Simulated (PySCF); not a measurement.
**Gas-phase XPS of Al(SMe)3, computed**

Al(SMe)3, C₃H₉AlS₃.
Cartesian coordinates in Å at the PBE0-D3(BJ)/def2-SVP level; atoms count from 1:
```
atom  x, y, z in Å
Al1    0.0064   -0.0028    0.0036
S2     1.3598    0.9873   -1.3842
C3     2.0806   -0.4367   -2.2828
H4     1.7104   -1.4032   -1.9143
H5     3.1715   -0.4066   -2.1642
H6     1.8274   -0.3446   -3.3472
S7    -1.2199    1.1814    1.3556
C8    -0.7114    2.8908    0.9442
H9    -0.2420    3.3415    1.8286
H10   -1.6090    3.4637    0.6770
H11   -0.0031    2.9332    0.1055
S12   -0.1313   -2.1758    0.0406
C13   -1.3780   -2.4600    1.3519
H14   -0.9142   -3.0497    2.1534
H15   -2.2136   -3.0268    0.9205
H16   -1.7680   -1.5257    1.7781
```

The calculation used delta-SCF UKS SCAN, pcX-2 on the ionised atom, pcseg-1 elsewhere, spin-free X2C (PySCF). These are vertical core ionisation energies against the vacuum level, from separate self-consistent calculations with and without the core hole.

**Question.** What binding energy does each computed site have?

**Answer.** 
```csv
atom(s),bonded to,level,binding energy (eV),count
S2/S7/S12,C and Al,S 1s,2476.37,3
Al1,3 S,Al 1s,1566.82,1
C3/C8/C13,S and 3 H,C 1s,291.35,3
```

**Question.** Which photon wavelength matches the Al 1s of Al1 threshold?

**Answer.** λ = hc/E = 12398.42 eV Å / 1566.82 eV = 7.913 Å.

**Question.** Express the binding energy of Al 1s of Al1 in atomic units and per mole.

**Answer.** 1566.82 eV = 57.5796 Eh = 151175 kJ/mol.

The first atom of each set that the bonding makes equivalent was ionised and stands for the set. Not every level is listed. Geometry: PBE0-D3(BJ)/def2-SVP, one conformer, isolated molecule.

Cost: the PySCF run behind this (16 atoms in its input) needed 49 s of wall time on one thread of Arm Neoverse V1, with a peak memory of 0.76 GiB. The host was shared with other jobs.
